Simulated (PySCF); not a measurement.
Computed with PySCF with PBE-D3(BJ)/def2-TZVP // B3LYP-D3(BJ)/def2-TZVP. Gas-phase values, no solvent. One relaxed conformer stands for a flexible species; it need not be the lowest. Delta-SCF ions had no search for a lower state. Excitations are Tamm–Dancoff values on a coarser integration grid. The basis has no diffuse functions, so Rydberg states are missing or too high.

Reference species (SMILES): `NCBB` (neutral, multiplicity 1).

The T1 excitation (TDA) is 2.43 eV and the HOMO–LUMO gap is 2.56 eV. The vertical ionisation energy (Delta-SCF) is 8.62 eV.

After one change: the T1 excitation (TDA) goes up by 1.03 eV; the HOMO–LUMO gap rises by 1.38 eV; the vertical ionisation energy (Delta-SCF) increases by 0.97 eV.

Problem. What was changed between the two runs? The new species is one of these.
A. `BC(B)N`
B. `BCBN`
C. `BBNC`

Solution. C, `BBNC`
